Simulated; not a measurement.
Task: Rf V, 100 electrons, occupied as [Xe] 4f14 5d10 5f14 6s1.5 6p6 6f0.5 (fractional occupations, a model configuration). Method: scalar-relativistic Kohn-Sham, BLYP, spin-polarised, spherical densities, finite nucleus; open shells are filled with parallel spins first (spin-orbit coupling, left out, can overturn this in heavy ions); Fermi nuclear charge, rms radius 5.95 fm (estimated from 0.836 A^(1/3) + 0.57 fm); computed with a radial shooting solver on a logarithmic mesh with Libxc functionals. Some entries of the table are withheld. Estimate them.

| orbital | occ. | eigenvalue (eV) | <r> (bohr) | r(max) (bohr) |
|---|---|---|---|---|
| 1s up | 1 | -157701.5 | 0.01124 | 0.006353 |
| 1s down | 1 | -157701.4 | 0.01124 | 0.006353 |
| 2s up | 1 | -31025.95 | 0.04712 | 0.03947 |
| 2s down | 1 | -31025.92 | 0.04712 | 0.03947 |
| 2p up | 3 | -24458.94 | 0.04576 | 0.03521 |
| 2p down | 3 | -24458.91 | 0.04576 | 0.03521 |
| 3s up | 1 | -8162.411 | 0.1222 | 0.1129 |
| 3s down | 1 | -8162.378 | 0.1222 | 0.1129 |
| 3p up | 3 | -6387.722 | 0.1295 | 0.1190 |
| 3p down | 3 | -6387.689 | 0.1295 | 0.1190 |
| 3d up | 5 | -5133.713 | 0.1187 | 0.09803 |
| 3d down | 5 | -5133.681 | 0.1187 | 0.09803 |
| 4s up | 1 | -2255.839 | 0.2615 | 0.2503 |
| 4s down | 1 | -2255.792 | 0.2615 | 0.2503 |
| 4p up | 3 | -1679.408 | 0.2876 | 0.2739 |
| 4p down | 3 | -1679.355 | 0.2876 | 0.2739 |
| 4d up | 5 | -1201.487 | 0.2969 | 0.2764 |
| 4d down | 5 | -1201.429 | 0.2969 | 0.2764 |
| 4f up | 7 | -730.7921 | 0.2851 | 0.2349 |
| 4f down | 7 | -730.7356 | 0.2851 | 0.2349 |
| 5s up | 1 | -567.5034 | 0.5252 | 0.5050 |
| 5s down | 1 | -567.4137 | 0.5252 | 0.5050 |
| 5p up | 3 | -380.2217 | 0.5997 | 0.5695 |
| 5p down | 3 | -380.1212 | 0.5996 | 0.5694 |
| 5d up | 5 | -213.2348 | 0.6879 | 0.6317 |
| 5d down | 5 | -213.0763 | 0.6876 | 0.6316 |
| 6s up | 1 | -120.4744 | 1.131 | 1.043 |
| 6s down | 0.5 | -120.0562 | 1.132 | 1.043 |
| 6p up | 3 | -75.3907 | 1.410 | 1.267 |
| 6p down | 3 | -75.0288 | 1.412 | 1.268 |
| 5f up | 7 | -60.9230 | 0.9229 | (1) |
| 5f down | 7 | -60.6456 | 0.9223 | (2) |
| 6f up | 0.5 | (3) | 3.654 | 3.250 |

Result: 
(1) 5f up r(max) (bohr): 0.7408
(2) 5f down r(max) (bohr): 0.7401
(3) 6f up eigenvalue (eV): -17.8672

Run time: the run behind this needed 0.39 s on one thread (processor not recorded).
